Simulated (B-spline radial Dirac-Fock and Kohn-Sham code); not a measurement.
**Characteristic X-ray lines: Sg⁶⁵⁺**

System: Sg⁶⁵⁺, configuration [Kr] 4d5 (predicted ground configuration).

The computed values come from a radial B-spline solver: multi-electron Dirac-Fock with separately optimised hole states, Breit and Lamb-shift corrections added in first order. A line energy is the difference of two single-hole energies; the list is a selection of electric-dipole transitions between resolved j subshells. Correlation energy is missing from these numbers.

```tsv
line	energy (eV)	wavelength (Å)
K-N3	163751.7	0.075715
K-N2	163100.9	0.076017
K-M3	158566.5	0.078191
K-M2	156618.5	0.079163
K-L3	140840.4	0.088032
K-L2	132962.1	0.093248
L1-N3	31815.8	0.38969
L1-N2	31165.0	0.39783
L2-N1	29919.2	0.41440
L1-M3	26630.7	0.46557
L2-M4	26287.0	0.47166
L1-M2	24682.6	0.50231
L2-M1	23195.1	0.53453
L3-N1	22040.8	0.56252
L3-M5	18763.3	0.66078
L3-M4	18408.6	0.67351
L3-M1	15316.8	0.80947
M5-N3	4148.0	2.9890
M4-N2	3851.9	3.2188
```
